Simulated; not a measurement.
Molecular dynamics of B16SeN16

input.yaml

```yaml
crystal:
  lattice:
    - [10.04, 0.0, 0.0]
    - [-5.02, 8.694895, 0.0]
    - [0.0, 0.0, 13.0]
  atoms:
    - { symbol: B, position: [0.00094919, 0.00364602, 0.0763952] }
    - { symbol: "N", position: [0.16776499, 0.08661442, 0.07685224] }
    - { symbol: B, position: [-0.00385931, 0.25152405, 0.08599273] }
    - { symbol: "N", position: [0.16787497, 0.3375683, 0.09328512] }
    - { symbol: B, position: [0.00094531, 0.50421241, 0.07546165] }
    - { symbol: "N", position: [0.16781786, 0.58806012, 0.07628656] }
    - { symbol: B, position: [0.00120846, 0.7540839, 0.07334334] }
    - { symbol: "N", position: [0.16782216, 0.83736826, 0.07315399] }
    - { symbol: B, position: [0.25131214, 0.00369947, 0.07471784] }
    - { symbol: "N", position: [0.41790051, 0.08734111, 0.07490346] }
    - { symbol: B, position: [0.25362549, 0.25152295, 0.08624167] }
    - { symbol: "N", position: [0.41858844, 0.33750025, 0.07641185] }
    - { symbol: B, position: [0.2536464, 0.50905238, 0.08551629] }
    - { symbol: "N", position: [0.418505, 0.58806397, 0.07648352] }
    - { symbol: B, position: [0.25131939, 0.75465205, 0.07444325] }
    - { symbol: "N", position: [0.41789029, 0.83751481, 0.0748675] }
    - { symbol: B, position: [0.50118264, 0.0040975, 0.07482242] }
    - { symbol: "N", position: [0.66769407, 0.08733652, 0.0748436] }
    - { symbol: B, position: [0.50154398, 0.2539076, 0.07441607] }
    - { symbol: "N", position: [0.66782038, 0.3373913, 0.07281446] }
    - { symbol: B, position: [0.5015586, 0.50423735, 0.07571505] }
    - { symbol: "N", position: [0.66786348, 0.58743655, 0.07320053] }
    - { symbol: B, position: [0.50160747, 0.75466958, 0.07455317] }
    - { symbol: "N", position: [0.66780748, 0.83736184, 0.07323612] }
    - { symbol: B, position: [0.75065741, 0.00370753, 0.07468446] }
    - { symbol: "N", position: [0.91711159, 0.08661121, 0.07673296] }
    - { symbol: B, position: [0.75064784, 0.25391936, 0.07428207] }
    - { symbol: "N", position: [0.91716183, 0.33749005, 0.07612459] }
    - { symbol: B, position: [0.75114575, 0.50401648, 0.07294821] }
    - { symbol: "N", position: [0.91782835, 0.58743986, 0.07303615] }
    - { symbol: B, position: [0.75114741, 0.7540901, 0.07343207] }
    - { symbol: "N", position: [0.91779538, 0.83732714, 0.0738063] }
    - { symbol: Se, position: [0.16661732, 0.33449028, 0.25161167] }
basis:
  ecutwfc: 420.0
kpoints:
  mp_grid: { grid: [1, 1, 1] }
hamiltonian:
  xc: pbe
  dispersion: d3bj
scf:
  occupations: { method: fermi_dirac, width: 0.02 }
  lower_state_search: "off"
md:
  timestep: 1
  n_steps: 300
  ensemble: nvt_langevin
  temperature: 1200.0
  initial_velocities: maxwell_boltzmann
  seed: 975361
  friction: 0.05
```

Launched with:

```bash
$ dft run input.yaml --threads 2 --pin off --max-ram 5120MiB --backend cpu --events-out ev --progress --plain --runs-dir out
```

It starts from a relaxed structure.

Output, in part (step lines):

```
md step     0: t =     0.00 fs  T =  1163.6 K  F+E_penalty+E_count = -14148.16762997 eV  E_kin = 4.963584 eV  (8 SCF iters)
md step     1: t =     1.00 fs  T =  1140.9 K  F+E_penalty+E_count = -14147.99885358 eV  E_kin = 4.866473 eV  (8 SCF iters)
md step     2: t =     2.00 fs  T =  1065.5 K  F+E_penalty+E_count = -14147.53525364 eV  E_kin = 4.545001 eV  (8 SCF iters)
md step     3: t =     3.00 fs  T =   972.8 K  F+E_penalty+E_count = -14146.88778281 eV  E_kin = 4.149514 eV  (8 SCF iters)
md step     4: t =     4.00 fs  T =   826.9 K  F+E_penalty+E_count = -14146.18065788 eV  E_kin = 3.527415 eV  (8 SCF iters)
md step     5: t =     5.00 fs  T =   725.0 K  F+E_penalty+E_count = -14145.54400350 eV  E_kin = 3.092491 eV  (6 SCF iters)
md step     6: t =     6.00 fs  T =   674.8 K  F+E_penalty+E_count = -14145.07710355 eV  E_kin = 2.878370 eV  (6 SCF iters)
md step     7: t =     7.00 fs  T =   623.1 K  F+E_penalty+E_count = -14144.77067399 eV  E_kin = 2.657683 eV  (6 SCF iters)
[... lines left out ...]
```

The steps, from the saved trajectory:

```json
{"time (fs)": "0", "T (K)": "1164", "potential energy less start (eV)": "0.000"}
{"time (fs)": "10", "T (K)": "724", "potential energy less start (eV)": "3.789"}
{"time (fs)": "20", "T (K)": "1226", "potential energy less start (eV)": "3.221"}
{"time (fs)": "30", "T (K)": "1219", "potential energy less start (eV)": "3.446"}
{"time (fs)": "40", "T (K)": "906", "potential energy less start (eV)": "4.289"}
{"time (fs)": "50", "T (K)": "956", "potential energy less start (eV)": "4.212"}
{"time (fs)": "60", "T (K)": "1367", "potential energy less start (eV)": "3.995"}
{"time (fs)": "70", "T (K)": "1309", "potential energy less start (eV)": "4.697"}
{"time (fs)": "80", "T (K)": "1299", "potential energy less start (eV)": "4.960"}
{"time (fs)": "90", "T (K)": "1414", "potential energy less start (eV)": "5.541"}
{"time (fs)": "100", "T (K)": "1519", "potential energy less start (eV)": "5.976"}
{"time (fs)": "110", "T (K)": "1288", "potential energy less start (eV)": "6.102"}
{"time (fs)": "120", "T (K)": "1192", "potential energy less start (eV)": "6.517"}
{"time (fs)": "130", "T (K)": "1161", "potential energy less start (eV)": "5.870"}
{"time (fs)": "140", "T (K)": "1307", "potential energy less start (eV)": "5.576"}
{"time (fs)": "150", "T (K)": "1484", "potential energy less start (eV)": "5.523"}
{"time (fs)": "160", "T (K)": "1023", "potential energy less start (eV)": "7.012"}
{"time (fs)": "170", "T (K)": "1598", "potential energy less start (eV)": "5.485"}
{"time (fs)": "180", "T (K)": "1194", "potential energy less start (eV)": "5.985"}
{"time (fs)": "190", "T (K)": "1243", "potential energy less start (eV)": "4.922"}
{"time (fs)": "200", "T (K)": "1018", "potential energy less start (eV)": "5.030"}
{"time (fs)": "210", "T (K)": "1172", "potential energy less start (eV)": "4.443"}
{"time (fs)": "220", "T (K)": "723", "potential energy less start (eV)": "5.659"}
{"time (fs)": "230", "T (K)": "1218", "potential energy less start (eV)": "5.184"}
{"time (fs)": "240", "T (K)": "1046", "potential energy less start (eV)": "3.677"}
{"time (fs)": "250", "T (K)": "1042", "potential energy less start (eV)": "4.462"}
{"time (fs)": "260", "T (K)": "1263", "potential energy less start (eV)": "4.355"}
{"time (fs)": "270", "T (K)": "1013", "potential energy less start (eV)": "5.383"}
{"time (fs)": "280", "T (K)": "1281", "potential energy less start (eV)": "4.351"}
{"time (fs)": "290", "T (K)": "1173", "potential energy less start (eV)": "4.404"}
{"time (fs)": "300", "T (K)": "970", "potential energy less start (eV)": "5.454"}
```

All steps were run. A run of 0.3 ps of so small a system gives no equilibrium averages. Limits of this set-up: coarse k mesh, slab without dipole correction, a typed lattice constant that wasn't relaxed here.

Mean squared displacements from the first frame to the last, about the centre of mass: B 0.06 Å², N 0.06 Å², Se 0.02 Å².

Last frame:

```xyz
33
Lattice="10.0400 0.0000 0.0000 -5.0200 8.6949 0.0000 0.0000 0.0000 13.0000" Properties=species:S:1:pos:R:3
B 0.020 -0.180 0.989
N 1.278 0.606 0.776
B -1.255 2.005 1.126
N 0.081 2.780 1.229
B -2.619 4.168 0.824
N -1.413 4.965 1.138
B -3.687 6.371 1.122
N -2.579 7.171 1.307
B 2.525 -0.098 1.070
N 3.727 0.543 0.806
B 1.345 1.921 0.896
N 2.485 2.788 0.654
B -0.121 4.314 1.197
N 1.027 5.082 1.013
B -1.341 6.367 1.329
N -0.073 7.158 0.820
B 5.009 -0.190 0.815
N 6.274 0.561 0.688
B 3.800 1.976 0.444
N 5.009 2.730 0.535
B 2.370 4.179 0.871
N 3.587 4.776 0.964
B 1.212 6.434 0.768
N 2.418 7.068 0.878
B 7.548 -0.197 0.744
N 8.835 0.563 0.821
B 6.302 1.954 0.623
N 7.473 2.765 0.815
B 4.855 4.140 0.720
N 6.165 4.934 0.734
B 3.674 6.282 1.198
N 4.944 7.027 1.300
Se -0.083 2.577 3.268
```

Time of the run: 16 min on 2 threads of AMD EPYC 7B13 (Zen 3), on a shared host, peak memory 0.99 GiB.
